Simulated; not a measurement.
## Relative stability

The two ends of one reaction step of C2H9NSi, singlet (PBE0-D4/def2-TZVP).

A:

```tsv
atom	x (Å)	y (Å)	z (Å)
Si1	-0.1920	0.3878	0.7122
C2	-0.0290	2.1687	0.1829
N3	0.2297	-0.6298	-0.6085
C4	0.0354	-2.0635	-0.5939
H5	1.0019	-0.3400	-1.1881
H6	0.6392	0.1798	1.9420
H7	-1.5917	0.0442	1.0923
H8	-0.6793	2.3867	-0.6667
H9	-0.2995	2.8363	1.0046
H10	1.0004	2.4004	-0.1035
H11	-0.0667	-2.4551	-1.6103
H12	-0.8925	-2.2986	-0.0659
H13	0.8440	-2.6168	-0.0974
```

B:

```
13
angstrom
Si 0.0015 -0.4704 1.4081
C 0.0726 2.4741 -0.5077
N 0.5341 -1.5554 0.3904
C -0.0203 -2.4388 -0.5785
H 0.4898 1.5813 -0.9740
H 0.9779 0.2392 2.2563
H -1.4096 -0.0530 1.6562
H 0.1186 3.3047 -1.2118
H -0.9677 2.2955 -0.2337
H 0.6505 2.7268 0.3818
H 0.4069 -2.2266 -1.5661
H -1.1146 -2.4044 -0.6750
H 0.2604 -3.4730 -0.3460
```

Program: an electronic-structure code. Basis: def2-TZVPP. Cores are frozen in the correlated methods. B3LYP uses VWN-RPA correlation.

(1) Which structure is lower at CCSD(T), and by how much? (An estimate is asked for; the value comes from the calculation.)

The T1 diagnostic stays at or below 0.015. The restricted Hartree–Fock reference is unstable towards an unrestricted one at one or more of these structures.

Answers

(1) Computed: A, by 2.124 eV (electronic energy, against the other). By their contacts, A is C₂H₉NSi (CN[SiH2]C) and B is a complex of CH₅NSi ([CH3][N][SiH2]) + CH₄.

All methods give the same order:

| method | E(B) − E(A) (eV) |
| --- | --- |
| SPW92 | 2.264 |
| PBE-D4 | 1.983 |
| BLYP-D4 | 1.787 |
| r2SCAN-D4 | 2.127 |
| B97M-V | 2.098 |
| PBE0-D4 | 2.239 |
| B3LYP-D4 | 2.020 |
| r2SCAN0-D4 | 2.309 |
| BHLYP-D4 | 2.284 |
| CAM-B3LYP-D4 | 2.188 |
| wB97X-V | 2.295 |
| wB97M-V | 2.215 |
| B2PLYP | 2.033 |
| PBE-QIDH | 2.326 |
| RPA on PBE | 2.019 |
| HF | 2.362 |
| MP2 | 2.130 |
| CCSD | 2.202 |
| CCSD(T) | 2.124 |

Labels in which every atom is bracketed show which atoms are joined, not bond orders.

For scale, one of the runs: CCSD(T)/def2-TZVPP, 261 basis functions, launched by `dft run in.yaml --threads 4 --pin off --events-out ev --progress --plain --max-ram 9574MiB`. Time: 3.8 min of wall clock on 4 CPU threads of an AMD EPYC; the host was shared. Peak host memory: 6.1 GiB.
